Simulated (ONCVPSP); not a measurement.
**Pseudopotential generation for Rh (Z = 45): ONCV, PBE, scalar-relativistic.**

The input file (ONCVPSP 4.0.1):

```
# ATOM AND REFERENCE CONFIGURATION
# atsym  z   nc   nv     iexc    psfile
  Rh 45.00    6    4        4      upf
#
#   n    l    f
    1    0    2.00
    2    0    2.00
    2    1    6.00
    3    0    2.00
    3    1    6.00
    3    2   10.00
    4    0    2.00
    4    1    6.00
    4    2    8.00
    5    0    0.50
#
# PSEUDOPOTENTIAL AND OPTIMIZATION
# lmax
    2
#
#   l,   rc,      ep,       ncon, nbas, qcut
    0    1.80    0.00    3    8    8.90
    1    1.05    0.00    4    8    7.00
    2    1.60    0.00    5    8   10.10
#
# LOCAL POTENTIAL
# lloc, lpopt,  rc(5),   dvloc0
    4    5    0.85    6.00
#
# VANDERBILT-KLEINMAN-BYLANDER PROJECTORs
# l, nproj, debl
    0    2    0.30
    1    2    3.80
    2    2    0.70
#
# MODEL CORE CHARGE
# icmod, fcfact, rcfact
    0    0.00    0.00
#
# LOG DERIVATIVE ANALYSIS
# epsh1, epsh2, depsh
   -5.00    5.00    0.04
#
# OUTPUT GRID
# rlmax, drl
    6.00    0.01
#
# TEST CONFIGURATIONS
# ncnf
    4
# nvcnf
#   n    l    f
    4
    4    0    2.00
    4    1    6.00
    4    2    8.00
    5    0    1.00
#
    4
    4    0    2.00
    4    1    6.00
    4    2    8.00
    5    0    0.00
#
    4
    4    0    2.00
    4    1    6.00
    4    2    7.00
    5    0    0.00
#
    5
    4    0    2.00
    4    1    6.00
    4    2    8.00
    5    0    0.00
    5    1    1.00
#
```

Command:

```bash
oncvpsp.x < Rh.dat > Rh.out
```

Resulting log (shortened: citation, most of the input echo, consistency checks and plot data are left out):

```
ONCVPSP  (Optimized Norm-Conservinng Vanderbilt PSeudopotential)
scalar-relativistic version 4.0.1

#   n    l    f        energy (Ha)
    1    0    2.00    -8.4679884E+02
    2    0    2.00    -1.2287780E+02
    2    1    6.00    -1.1013492E+02
    3    0    2.00    -2.2067111E+01
    3    1    6.00    -1.7877777E+01
    3    2   10.00    -1.1180058E+01
    4    0    2.00    -3.1665934E+00
    4    1    6.00    -1.9885428E+00
    4    2    8.00    -3.5289932E-01
    5    0    0.50    -2.7279409E-01

Reference configufation results
  iterations    27
  all-electron total energy (Ha)   -4.78400852D+03

Begin loop to  construct optimized pseudo wave functions
and semi-local pseudopoentials for all angular momenta

Calculating optimized projector #   1

 for l=   0

    Fraction of norm inside rc  0.979759
    Optimizing pswf for qcut=   8.89 a_B^-1,  ecut=  39.55 Ha
    Residual kinetic energy error=  7.69D-09 Ha

    Energy error per electron        Cutoff
         Ha          eV             Ha
         0.01000     0.27211       16.51
         0.00100     0.02721       22.36
         0.00010     0.00272       27.12
         0.00001     0.00027       30.89

Calculating optimized projector #   2

 for l=   0

    Fraction of norm inside rc  0.090335
    Optimizing pswf for qcut=   8.89 a_B^-1,  ecut=  39.55 Ha
    Residual kinetic energy error=  3.96D-09 Ha

    Energy error per electron        Cutoff
         Ha          eV             Ha
         0.01000     0.27211       11.00
         0.00100     0.02721       19.56
         0.00010     0.00272       25.24
         0.00001     0.00027       29.54

   Wellstate for l =  1  n =  6
     eigenvalue =   1.8115
     asymptotic potential =   2.3115
     half-point radius =  3.1663

Calculating optimized projector #   1

 for l=   1

    Fraction of norm inside rc  0.513012
    Optimizing pswf for qcut=   6.98 a_B^-1,  ecut=  24.39 Ha
    Residual kinetic energy error=  1.22D-02 Ha

    Energy error per electron        Cutoff
         Ha          eV             Ha
         0.01000     0.27211       26.08
         0.00100     0.02721      148.55
         0.00010     0.00272      184.47
         0.00001     0.00027      241.24

Calculating optimized projector #   2

 for l=   1

    Fraction of norm inside rc  0.045041
    Optimizing pswf for qcut=   6.98 a_B^-1,  ecut=  24.39 Ha
    Residual kinetic energy error=  3.29D-03 Ha

    Energy error per electron        Cutoff
         Ha          eV             Ha
         0.01000     0.27211       11.88
         0.00100     0.02721       34.35
         0.00010     0.00272      161.07
         0.00001     0.00027      248.39

   Wellstate for l =  2  n =  5
     eigenvalue =   0.3471
     asymptotic potential =   0.8471
     half-point radius =  5.0566

Calculating optimized projector #   1

 for l=   2

    Fraction of norm inside rc  0.607717
    Optimizing pswf for qcut=  10.10 a_B^-1,  ecut=  51.04 Ha
    Residual kinetic energy error=  7.67D-08 Ha

    Energy error per electron        Cutoff
         Ha          eV             Ha
         0.01000     0.27211       21.43
         0.00100     0.02721       28.30
         0.00010     0.00272       34.23
         0.00001     0.00027       39.03

Calculating optimized projector #   2

 for l=   2

    Fraction of norm inside rc  0.097035
    Optimizing pswf for qcut=  10.10 a_B^-1,  ecut=  51.04 Ha
    Residual kinetic energy error=  9.91D-09 Ha

    Energy error per electron        Cutoff
         Ha          eV             Ha
         0.01000     0.27211       17.46
         0.00100     0.02721       25.01
         0.00010     0.00272       31.78
         0.00001     0.00027       37.49

Construct Vanderbilt / Kleinmman-Bylander projectors

B matrix Hermiticity error, ll=   0
   1   2    3.1659E-04

  Orthonormal projector coefficients  1.4004E+01  1.9763E+00

B matrix Hermiticity error, ll=   1
   1   2   -4.9939E-04

  Orthonormal projector coefficients  1.3210E+01  3.9712E+00

B matrix Hermiticity error, ll=   2
   1   2    5.9858E-05

  Orthonormal projector coefficients  3.5567E+00  4.6298E-01

Pseudoatom total energy -110.344744

Diagnostic tests using Vanderbilt-Kleinman-Bylander pseudopotentials
  1 or more projectors used as specified by nproj input data

   l    rcore       rmatch      e in        delta e   norm test  slope test

   0   1.8084513   1.8633598  -3.1665934   0.0000019   1.0001879   1.0001670
   0   1.8084513   1.8633598  -0.2727941   0.0000027   1.0000300   1.0000183

   1   1.0555737   1.0876232  -1.9885428  -0.0000355   1.0001663   1.0002303
   1   1.0555737   1.0876232   1.8114572   0.0000103   1.0005672   1.0005672

   2   1.6045276   1.6532446  -0.3528993   0.0000023   1.0000889   1.0001071
   2   1.6045276   1.6532446   0.3471007   0.0000082   1.0002047   1.0002047

 Testing for bound ghosts
   n   l    E NL Schr. Eq   E Basis Diag.   E Cutoff

   1   0       -3.166591       -3.166538     81.11
   2   0       -0.272791       -0.240235     81.11

   2   1       -1.988578       -1.985914    270.76

   3   2       -0.352897       -0.348860    133.74

 Testing for highly-localized positive-energy ghosts
       l    <radius>/rc     E Basis Diag.   E Cutoff

       0        0.471479        4.499636     81.11  WARNING - GHOST(+)

Test configuration 0

   n   l     f        eae           eps        diff
   1   0  2.0000 -846.79883743
   2   0  2.0000 -122.87779834
   2   1  6.0000 -110.13491754
   3   0  2.0000  -22.06711103
   3   1  6.0000  -17.87777673
   3   2 10.0000  -11.18005804
   4   0  2.0000   -3.16659337   -3.16659145    1.92D-06
   4   1  6.0000   -1.98854277   -1.98857828   -3.55D-05
   4   2  8.0000   -0.35289932   -0.35289704    2.28D-06
   5   0  0.5000   -0.27279409   -0.27279142    2.67D-06

    Total energies and differences
      AE_ref= -4.78400852D+03  AE_tst= -4.78400852D+03  dif=  0.00D+00
      PS_ref= -1.10344744D+02  PS_tst= -1.10344744D+02  dif= -1.42D-14
      PSP excitation error=  1.42D-14

Test configuration 1

   n   l     f        eae           eps        diff
   1   0  2.0000 -846.66443137
   2   0  2.0000 -122.74521940
   2   1  6.0000 -110.00223373
   3   0  2.0000  -21.93392133
   3   1  6.0000  -17.74459248
   3   2 10.0000  -11.04702921
   4   0  2.0000   -3.03163420   -3.03151420    1.20D-04
   4   1  6.0000   -1.85293593   -1.85288811    4.78D-05
   4   2  8.0000   -0.21830311   -0.21831095   -7.84D-06
   5   0  1.0000   -0.15803561   -0.15802951    6.10D-06

    Total energies and differences
      AE_ref= -4.78400852D+03  AE_tst= -4.78411580D+03  dif= -1.07D-01
      PS_ref= -1.10344744D+02  PS_tst= -1.10452044D+02  dif= -1.07D-01
      PSP excitation error=  2.08D-05

Test configuration 2

   n   l     f        eae           eps        diff
   1   0  2.0000 -846.94630704
   2   0  2.0000 -123.02301999
   2   1  6.0000 -110.28026794
   3   0  2.0000  -22.21299883
   3   1  6.0000  -18.02365717
   3   2 10.0000  -11.32575682
   4   0  2.0000   -3.31425982   -3.31442068   -1.61D-04
   4   1  6.0000   -2.13680404   -2.13695038   -1.46D-04
   4   2  8.0000   -0.49917926   -0.49916934    9.93D-06

    Total energies and differences
      AE_ref= -4.78400852D+03  AE_tst= -4.78384162D+03  dif=  1.67D-01
      PS_ref= -1.10344744D+02  PS_tst= -1.10177814D+02  dif=  1.67D-01
      PSP excitation error= -3.27D-05

Test configuration 3

   n   l     f        eae           eps        diff
   1   0  2.0000 -847.44332071
   2   0  2.0000 -123.52424957
   2   1  6.0000 -110.78120027
   3   0  2.0000  -22.71197335
   3   1  6.0000  -18.52263281
   3   2 10.0000  -11.82520781
   4   0  2.0000   -3.80192048   -3.80207882   -1.58D-04
   4   1  6.0000   -2.61818123   -2.61823596   -5.47D-05
   4   2  7.0000   -0.94601852   -0.94602267   -4.15D-06

    Total energies and differences
      AE_ref= -4.78400852D+03  AE_tst= -4.78312461D+03  dif=  8.84D-01
      PS_ref= -1.10344744D+02  PS_tst= -1.09460772D+02  dif=  8.84D-01
      PSP excitation error= -6.72D-05

Test configuration 4

   n   l     f        eae           eps        diff
   1   0  2.0000 -846.72785502
   2   0  2.0000 -122.80649942
   2   1  6.0000 -110.06358741
   3   0  2.0000  -21.99612517
   3   1  6.0000  -17.80678115
   3   2 10.0000  -11.10902582
   4   0  2.0000   -3.09596011   -3.09606082   -1.01D-04
   4   1  6.0000   -1.91785831   -1.91797227   -1.14D-04
   4   2  8.0000   -0.28095943   -0.28094526    1.42D-05
   5   1  1.0000   -0.06283779   -0.06283942   -1.63D-06

    Total energies and differences
      AE_ref= -4.78400852D+03  AE_tst= -4.78398336D+03  dif=  2.52D-02
      PS_ref= -1.10344744D+02  PS_tst= -1.10319587D+02  dif=  2.52D-02
      PSP excitation error=  2.28D-06
```

The run took about 3.1 s on one core of a shared server CPU.
